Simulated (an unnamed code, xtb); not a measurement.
# CH3ClSi2: which of two structures lies lower

Structure a is `[Si]=C[SiH2]Cl`, a singlet and structure b is a singlet given by its coordinates. Both are isolated molecules in the gas phase, relaxed with BLYP-D3(BJ)/def2-SVP; the shapes shown needn't be the lowest conformers.

a (Å):

```xyz
7

C     0.0840   -1.0948    1.8072
Cl   -1.7193   -1.7626   -0.8750
Si    1.4672   -2.0437    2.2226
Si   -0.0343   -0.8249   -0.0294
H    -0.7126   -0.6450    2.4253
H    -0.1268    0.6246   -0.3905
H     1.1892   -1.4155   -0.6737
```

b (Å):

```xyz
7

C     0.6631   -0.4439   -0.2005
Cl   -1.4787   -0.1322    2.4115
Si   -0.0691   -1.1834    1.2667
Si   -0.2606   -1.4992   -1.2853
H     0.6929   -2.0422    2.2197
H     1.3783    0.3732   -0.3535
H    -0.8895   -2.2208    0.3721
```

Close contacts (Å): C1–Si3 1.80, C1–Si4 1.77, Cl2–Si3 2.10, Si3–Si4 2.58, C1–H6 1.10, Si3–H5 1.49, Si3–H7 1.60, Si4–H7 1.91.

Energies in hartree; the thermal terms are from BLYP-D3(BJ)/def2-SVP harmonic frequencies (ideal gas, rigid rotor, one conformer each, 298.15 K, 1 atm) and include the zero-point energy:

```
                                a            b
E, CCSD(T)/def2-TZVP  −1077.641110  −1077.641408
   zero-point energy      0.032674      0.033057
        H(298 K) − E      0.039610      0.039484
        G(298 K) − E      0.001755      0.003336
```

**Question.** Work out ΔE, ΔE₀, ΔH and ΔG for a → b in kJ/mol (1 Eh = 2625.50 kJ/mol) and the equilibrium ratio [b]/[a].

**Answer.** 1. ΔE = −1077.641408 − (−1077.641110) = −0.000298 Eh = −0.78 kJ/mol.
2. ΔE₀ = ΔE + ΔZPE = −0.000298 + (+0.000383) Eh = +0.22 kJ/mol.
3. ΔH = ΔE + (−0.000126) Eh = −1.11 kJ/mol.
4. ΔG = ΔE + (+0.001581) Eh = +3.37 kJ/mol, so ΔS = (ΔH − ΔG)/T = −15.0 J/(mol K).
5. kT = 0.9442 mEh, so K = [b]/[a] = exp(−ΔG/kT) = exp(−1.36) ≈ 0.26.

The two are too close for this level to say which is favoured. An error of 4 kJ/mol in ΔG would change K by a factor of 5. Mirror images and further conformers aren't counted.

Other levels gave ΔE = −1.2 (BLYP-D3(BJ)/def2-SVP); +21.4 (HF/def2-TZVP); −5.2 (MP2/def2-TZVP) kJ/mol. The correlated steps freeze 16 core orbitals. Programs: unnamed code.

The unnamed code was a development build.
